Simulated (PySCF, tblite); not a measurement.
Isomers of [C9H8]+ (charge +1 and doublet state). Computed values, GFN2-xTB/tblite, gas phase, harmonic and unscaled. Against measured fundamentals such values can be off by several per cent, at times by over 20. One conformer each. Open shells enter through the occupations alone, without spin polarisation, and single modes of such species can be off by tens of per cent.

Electronic energies: B3LYP/pcH-1 single points on the GFN2-xTB geometries (PySCF, gas phase).

```json
{"SMILES": "C#C[C@H](C#C[C]=[CH+])CC", "electronic energy, lowest = 0 (kJ/mol)": "196.8"}
{"SMILES": "[CH2+][CH]C#CC#CC1CC1", "electronic energy, lowest = 0 (kJ/mol)": "0.0"}
{"SMILES": "C#C/C(=C\\[C]=[CH+])C(=C)C", "electronic energy, lowest = 0 (kJ/mol)": "29.6"}
```

Problem. How do GFN2-xTB zero-point energies change the relative energies?

Solution. 
```json
{"SMILES": "[CH2+][CH]C#CC#CC1CC1", "ZPE (kJ/mol)": "338.5", "of it from modes above 1550 cm⁻¹": "183.2", "electronic (kJ/mol)": "0.0", "with ZPE, lowest = 0 (kJ/mol)": "0.0", "lowest mode (cm⁻¹)": "48", "rings": "1"}
{"SMILES": "C#C/C(=C\\[C]=[CH+])C(=C)C", "ZPE (kJ/mol)": "332.4", "of it from modes above 1550 cm⁻¹": "176.0", "electronic (kJ/mol)": "29.6", "with ZPE, lowest = 0 (kJ/mol)": "23.5", "lowest mode (cm⁻¹)": "36", "rings": "0"}
{"SMILES": "C#C[C@H](C#C[C]=[CH+])CC", "ZPE (kJ/mol)": "331.8", "of it from modes above 1550 cm⁻¹": "186.0", "electronic (kJ/mol)": "196.8", "with ZPE, lowest = 0 (kJ/mol)": "190.2", "lowest mode (cm⁻¹)": "57", "rings": "0"}
```

The zero-point energies span 6.7 kJ/mol, from `C#C[C@H](C#C[C]=[CH+])CC` to `[CH2+][CH]C#CC#CC1CC1`. The order is unchanged.

Problem. And how do the electronic energies of GFN2-xTB itself compare?

Solution. `[CH2+][CH]C#CC#CC1CC1` 0.0; `C#C/C(=C\[C]=[CH+])C(=C)C` 55.1; `C#C[C@H](C#C[C]=[CH+])CC` 142.7 kJ/mol, lowest = 0. Against the energies above, taken from the same isomer `[CH2+][CH]C#CC#CC1CC1`, the largest difference is 54.1 kJ/mol.

Problem. What do entropy and thermal enthalpy add at 298.15 K and 1 bar (rigid rotor, harmonic oscillator, one conformer each)?

Solution. 
```csv
SMILES,point group,symmetry number,S (J/(mol K)),H − H(0) (kJ/mol),ZPE + H − H(0) − TS (kJ/mol)
[CH2+][CH]C#CC#CC1CC1,Cs,1,421.2,28.98,241.8
C#C/C(=C\[C]=[CH+])C(=C)C,Cs,1,423.9,30.22,236.3
C#C[C@H](C#C[C]=[CH+])CC,C1,1,431.4,31.05,234.2
```

S holds R ln(2S + 1) for the spin.

Wall-clock times with 17 atoms in the input: PySCF (3 runs), 93 s to 3.8 min each. They ran on one thread of various Arm Neoverse and Intel Xeon processors. Each time covers all that its run computed. The hosts were shared, so the times are rough.
